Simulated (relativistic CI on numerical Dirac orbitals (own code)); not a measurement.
## Forbidden transitions in Rf⁶²⁺

Computed by Dirac-Coulomb-Breit CI, separate exchange-only KLI orbitals for each configuration, model QED (radiative potential, 1s self-energy scaled to tabulated hydrogen-like ionisation energies), unscaled Slater integrals (own radial code, finite nucleus).

Configurations in the expansion (outside the closed core [Ar] 3d10): 4s²4p⁶4d⁶, 4s²4p⁶4d⁵4f, 4s²4p⁵4d⁷, 4s²4p⁴4d⁸, 4s4p⁶4d⁷, 4s4p⁶4d⁶4f, 4p⁶4d⁸, 4s²4p⁶4d⁵5s, 4s4p⁵4d⁸, 4s²4p⁶4d⁵5d, 4s²4p⁴4d⁷5s, 4s²4p⁶4d⁴5s², 4s²4p⁶4d⁵6s, 4s4p⁶4d⁶5s, 4p⁶4d⁷5s, 4s4p⁶4d⁵5s². Levels of other configurations are missing.

| λ vac (Å) | Lower | Upper | Type | A (s⁻¹) | log gf |
| --- | --- | --- | --- | --- | --- |
| 109.38 | 4s²4p⁶4d⁶ ³F4 [1] | 4s²4p⁶4d⁶ ³D3 [10] | M1 | 2.89e+06 | -4.44 |
| 109.75 | 4s²4p⁶4d⁶ ³G5 [7] | 4s²4p⁶4d⁶ ¹G4 [24] | M1 | 6.41e+06 | -3.98 |
| 111.99 | 4s²4p⁶4d⁶ ⁵D3 [4] | 4s²4p⁶4d⁶ ⁵D3 [19] | M1 | 8.15e+06 | -3.97 |
| 112.49 | 4s²4p⁶4d⁶ ⁵D4 [5] | 4s²4p⁶4d⁶ ⁵D3 [19] | M1 | 6.65e+06 | -4.05 |
| 113.75 | 4s²4p⁶4d⁶ ³G5 [7] | 4s²4p⁶4d⁶ ¹I6 [21] | M1 | 2.07e+06 | -4.28 |
| 113.97 | 4s²4p⁶4d⁶ ⁵D4 [5] | 4s²4p⁶4d⁶ ³H4 [18] | M1 | 1.62e+07 | -3.55 |
| 114.25 | 4s²4p⁶4d⁶ ³H6 [8] | 4s²4p⁶4d⁶ ¹I6 [21] | M1 | 4.85e+06 | -3.91 |
| 114.71 | 4s²4p⁶4d⁶ ³F4 [1] | 4s²4p⁶4d⁶ ³G5 [7] | M1 | 2.57e+06 | -4.25 |
| 115.74 | 4s²4p⁶4d⁶ ³P2 [2] | 4s²4p⁶4d⁶ ³F2 [9] | M1 | 7.41e+06 | -4.13 |
| 116.52 | 4s²4p⁶4d⁶ ³G5 [7] | 4s²4p⁶4d⁶ ³H5 [20] | M1 | 3.27e+06 | -4.14 |
| 117.05 | 4s²4p⁶4d⁶ ³H6 [8] | 4s²4p⁶4d⁶ ³H5 [20] | M1 | 6.44e+06 | -3.84 |
| 117.82 | 4s²4p⁶4d⁶ ³D3 [10] | 4s²4p⁶4d⁶ ³F3 [22] | M1 | 5.43e+06 | -4.10 |
| 117.96 | 4s²4p⁶4d⁶ ⁵D3 [4] | 4s²4p⁶4d⁶ ⁵D2 [16] | M1 | 1.94e+07 | -3.69 |
| 119.73 | 4s²4p⁶4d⁶ ⁵D1 [6] | 4s²4p⁶4d⁶ ⁵D0 [17] | M1 | 2.91e+07 | -4.20 |
| 120.30 | 4s²4p⁶4d⁶ ³G5 [7] | 4s²4p⁶4d⁶ ³H4 [18] | M1 | 2.91e+06 | -4.25 |
| 121.13 | 4s²4p⁶4d⁶ ³F4 [1] | 4s²4p⁶4d⁶ ⁵D4 [5] | M1 | 1.18e+07 | -3.63 |
| 121.36 | 4s²4p⁶4d⁶ ⁵D1 [6] | 4s²4p⁶4d⁶ ⁵D2 [16] | M1 | 6.39e+06 | -4.15 |
| 121.71 | 4s²4p⁶4d⁶ ³F4 [1] | 4s²4p⁶4d⁶ ⁵D3 [4] | M1 | 1.00e+07 | -3.81 |
| 124.06 | 4s²4p⁶4d⁶ ³P2 [2] | 4s²4p⁶4d⁶ ⁵D1 [6] | M1 | 1.36e+07 | -4.03 |
| 127.83 | 4s²4p⁶4d⁶ ³P2 [2] | 4s²4p⁶4d⁶ ⁵D3 [4] | M1 | 3.66e+06 | -4.20 |

Terms are leading LS components. Brackets give the number of a level in order of energy, since labels repeat. The list gives strong lines, with weight on those to low levels, among the lowest 200 of 2774 levels, so that lines to higher ones, which can be the strongest, are missing. Levels whose partners in the same complex of configurations lie outside the list can be far off, and so can their lines. Rates are taken at the computed energies, electric ones in the length gauge.

At this charge energies of transitions that change n are usually good to better than 1 %, and those within a shell (Δn = 0) to a few per cent.

LS names give the leading component of a level, which can be under half, so a name can repeat, a term be missing and a line seem to break the LS rules.

The run behind this took 3 s on one thread (processor not recorded).
